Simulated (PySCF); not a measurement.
CHOS, charge +1, singlet, geometry from GFN2-xTB; PBE/pcseg-1 in PySCF.

Starting point, a job that works:

Here is a job for PySCF.
```python
from pyscf import gto, scf, dft

mol = gto.Mole()
mol.atom = '''
    O    -1.559448   -0.239176    0.380886
    C    -0.384527   -0.020327    0.121879
    S     1.057372    0.108965   -0.296749
    H    -2.135197    0.291930    0.969628
'''
mol.basis = 'pcseg-1'
mol.charge = 1
mol.spin = 0
mol.verbose = 3
mol.build()

mf = dft.RKS(mol)
mf.xc = 'pbe'
mf.kernel()
```

It converges to -511.45164 Eh.

Edit:
```diff
 mol.atom = '''
-    O    -1.559448   -0.239176    0.380886
-    C    -0.384527   -0.020327    0.121879
-    S     1.057372    0.108965   -0.296749
-    H    -2.135197    0.291930    0.969628
+O    -1.55944818   -0.23917576    0.38088567
+C    -0.38452733   -0.02032705    0.12187927
+S     1.05737168    0.10896489   -0.29674929
+H    -2.13519739    0.29193014    0.96962766
+H    -2.13519739    0.29193014    0.96962766
 '''
```

Question: What does the program do after this edit?

Answer: The line of atom 4 was pasted twice. The run stops with an error: `RuntimeError: Electron number 31 and spin 0 are not consistent`.

Edit:
```diff
 mol.basis = 'pcseg-1'
-mol.charge = 1
+mol.charge = 2
 mol.spin = 0
```

Question: Predict the outcome of the edited job.

Answer: The charge was typed as 2. The run stops with an error: `RuntimeError: Electron number 29 and spin 0 are not consistent`.

Edit:
```diff
 mol.charge = 1
-mol.spin = 0
+mol.spin = 1
 mol.build()
```

Question: Predict the outcome of the edited job.

Answer: spin was given the multiplicity 2S+1, but PySCF reads 2S. The run stops with an error: `RuntimeError: Electron number 30 and spin 1 are not consistent`.

Edit:
```diff
 mol.charge = 1
-mol.spin = 0
+mol.spin = 2
 mol.build()
-mf = dft.RKS(mol)
+mf = dft.UKS(mol)
 mf.xc = 'pbe'
```

Question: What happens when this is run?

Answer: The spin was typed as 2, another state of the same parity. The run ends without an error, but with the wrong result: -511.28413 Eh against -511.45164 Eh for the correct input (105.1 kcal/mol). Signs: electrons (alpha, beta) 16, 14 in place of 15, 15; <S^2> 2.00 in place of 0.00.
